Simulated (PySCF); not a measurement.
diboron tetrachloride (B₂Cl₄), singlet, geometry from GFN2-xTB; HF/6-31G, IEF-PCM(chloroform) (PySCF).

PySCF was given this input:
```python
from pyscf import gto, scf, solvent

mol = gto.Mole()
mol.atom = '''
    Cl   -1.70370372   -1.22468155    0.90502736
    B    -0.84489630   -0.08721974   -0.05878929
    Cl   -1.77666816    0.86539826   -1.14719741
    B     0.84489630    0.08721974    0.05878929
    Cl    1.91746002   -0.83609144   -0.91968689
    Cl    1.56291186    1.19537473    1.16185695
'''
mol.basis = '6-31g'
mol.verbose = 4
mol.build()

mf = scf.RHF(mol)
mf = mf.PCM()
mf.with_solvent.method = 'IEF-PCM'
mf.with_solvent.eps = 4.7113
mf.with_solvent.vdw_scale = 1.1
mf.kernel()
mf.analyze()
```

Problem. Predict the main parts of the log of this PySCF run.

Solution. 
```
PySCF version 2.14.0

[INPUT] verbose = 4
[INPUT] num. atoms = 6
[INPUT] num. electrons = 78
[INPUT] charge = 0
[INPUT] spin (= nelec alpha-beta = 2S) = 0
[INPUT] symmetry False subgroup None
[INPUT] Mole.unit = angstrom
[INPUT] Symbol           X                Y                Z      unit          X                Y                Z       unit  Magmom
[...]
nuclear repulsion = 427.099827694012
number of shells = 38
number of NR pGTOs = 228
number of NR cGTOs = 70
basis = 6-31g
ecp = {}

******** <class 'pyscf.solvent._attach_solvent.PCMRHF'> ********
method = PCMRHF
initial guess = minao
damping factor = 0
level_shift factor = 0
DIIS = <class 'pyscf.scf.diis.CDIIS'>
diis_start_cycle = 1
diis_space = 8
diis_damp = 0
SCF conv_tol = 1e-09
SCF conv_tol_grad = None
SCF max_cycles = 50
direct_scf = True
direct_scf_tol = 1e-13
******** <class 'pyscf.solvent.pcm.PCM'> (In testing) ********

WARN: PCM is an experimental feature. It is still in testing.
Features and APIs may be changed in the future.

lebedev_order = 29 (302 grids per sphere)
eps = 4.7113
frozen = False
Set gradient conv threshold to 3.16228e-05
Initial guess from minao.
PCM E_diel = -0.000292472698159413
Solvent Energy = -0.000292472698159413
init E= -1888.61358588683
[...]
PCM E_diel = -0.0178375997608523
Solvent Energy = -0.0178375997608523
cycle= 1 E= -1887.21827808774  delta_E=  1.4  |g|= 0.524  |ddm|= 2.75
[...]
PCM E_diel = -0.00277277911459463
Solvent Energy = -0.00277277911459463
cycle= 2 E= -1887.31504975986  delta_E= -0.0968  |g|= 0.232  |ddm|= 1.51
[...]
PCM E_diel = -0.00599786826661763
Solvent Energy = -0.00599786826661763
cycle= 3 E= -1887.33336046048  delta_E= -0.0183  |g|= 0.0375  |ddm|= 0.512
[...]
PCM E_diel = -0.00598554142624897
Solvent Energy = -0.00598554142624897
cycle= 4 E= -1887.33432764958  delta_E= -0.000967  |g|= 0.00624  |ddm|= 0.149
[...]
PCM E_diel = -0.00598815650537102
Solvent Energy = -0.00598815650537102
cycle= 5 E= -1887.3343585549  delta_E= -3.09e-05  |g|= 0.00157  |ddm|= 0.0285
[...]
PCM E_diel = -0.00599322451998232
Solvent Energy = -0.00599322451998232
cycle= 6 E= -1887.33436107169  delta_E= -2.52e-06  |g|= 0.000368  |ddm|= 0.00761
[...]
PCM E_diel = -0.00599467040039926
Solvent Energy = -0.00599467040039926
cycle= 7 E= -1887.33436122028  delta_E= -1.49e-07  |g|= 6.4e-05  |ddm|= 0.00139
[...]
PCM E_diel = -0.00599507389707903
Solvent Energy = -0.00599507389707903
cycle= 8 E= -1887.33436122441  delta_E= -4.13e-09  |g|= 9.11e-06  |ddm|= 0.00023
[...]
PCM E_diel = -0.00599514654237965
Solvent Energy = -0.00599514654237965
cycle= 9 E= -1887.33436122448  delta_E= -6.87e-11  |g|= 1.25e-06  |ddm|= 3.57e-05
[...]
PCM E_diel = -0.00599514719655901
Solvent Energy = -0.00599514719655901
Extra cycle  E= -1887.33436122448  delta_E= 9.09e-13  |g|= 4.68e-07  |ddm|= 4.28e-06
converged SCF energy = -1887.33436122448
**** SCF Summaries ****
Total Energy =                       -1887.334361224477789
Nuclear Repulsion Energy =             427.099827694011594
One-electron Energy =                -3456.760254663400701
Two-electron Energy =                 1142.332060892108075
Two-electron Coulomb Energy =         1260.511215312586728
DFT Exchange-Correlation Energy =     -118.179154420478653
HOMO-LUMO gap [eV] =                    13.623728717416174
**** MO energy ****
[...]
 ** Mulliken pop on meta-lowdin orthogonal AOs  **
 ** Mulliken pop  **
 ** Mulliken atomic charges  **
charge of    0Cl =     -0.05067
charge of    1B =      0.10132
charge of    2Cl =     -0.05063
charge of    3B =      0.10127
charge of    4Cl =     -0.05064
charge of    5Cl =     -0.05065
Dipole moment(X, Y, Z, Debye): -0.00059, -0.00007, -0.00029
```
